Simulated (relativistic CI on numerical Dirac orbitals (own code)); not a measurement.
Calculated levels, Ds107+

Calculated at this level of theory: Dirac-Coulomb-Breit CI, separate exchange-only KLI orbitals for each configuration, model QED, unscaled Slater integrals (own radial code, finite nucleus).

Configurations in the expansion (outside the closed core 1s2): 2s, 2p, 3s, 3p, 3d, 4s, 4p, 4d, 4f, 5s, 5p, 5d, 5f, 5g. Levels of other configurations are missing.

The lowest level is 2s 2S_1/2, with 100 % of that term; Hund's rules for 2s give 2S with J = 1/2, in agreement.

```csv
No.,Configuration,Term,J,E (Ry),%,Landé g,jj configuration (%)
1,2s,2S,1/2,0.00,100,1.867,2s (100)
2,2p,2P°,1/2,23.11,100,0.529,2p1/2 (100)
3,2p,2P°,3/2,799.78,100,1.248,2p3/2 (100)
4,3s,2S,1/2,2231.99,100,1.945,3s (100)
5,3p,2P°,1/2,2237.11,100,0.608,3p1/2 (100)
6,3p,2P°,3/2,2469.46,100,1.295,3p3/2 (100)
7,3d,2D,3/2,2469.80,100,0.761,3d3/2 (100)
8,3d,2D,5/2,2520.02,100,1.164,3d5/2 (100)
9,4s,2S,1/2,2973.41,100,1.971,4s (100)
10,4p,2P°,1/2,2975.30,100,0.635,4p1/2 (100)
11,4p,2P°,3/2,3071.35,100,1.312,4p3/2 (100)
12,4d,2D,3/2,3071.53,100,0.778,4d3/2 (100)
13,4f,2F°,5/2,3092.94,100,0.836,4f5/2 (100)
14,4d,2D,5/2,3092.99,100,1.180,4d5/2 (100)
15,4f,2F°,7/2,3102.89,100,1.123,4f7/2 (100)
16,5s,2S,1/2,3301.30,100,1.983,5s (100)
17,5p,2P°,1/2,3302.20,100,0.647,5p1/2 (100)
18,5p,2P°,3/2,3350.41,100,1.320,5p3/2 (100)
19,5d,2D,3/2,3350.51,100,0.786,5d3/2 (100)
20,5f,2F°,5/2,3361.49,100,0.844,5f5/2 (100)
21,5d,2D,5/2,3361.52,100,1.187,5d5/2 (100)
22,5g,2G,7/2,3366.61,100,0.876,5g7/2 (100)
23,5f,2F°,7/2,3366.62,100,1.130,5f7/2 (100)
24,5g,2G,9/2,3369.60,100,1.099,5g9/2 (100)
```

Energies count from the lowest computed level; ° marks odd parity. Filled j subshells are mostly left out of the jj labels.

The mean weight of the leading LS term, summed over parents, in these 24 levels is 100 %, and that of the leading jj configuration (from the same eigenvectors) 100 %.

At this charge energies of transitions that change n are usually good to better than 1 %, and those within a shell (Δn = 0) to a few per cent.

The calculation behind this needed 0.57 s on one thread (processor not recorded).
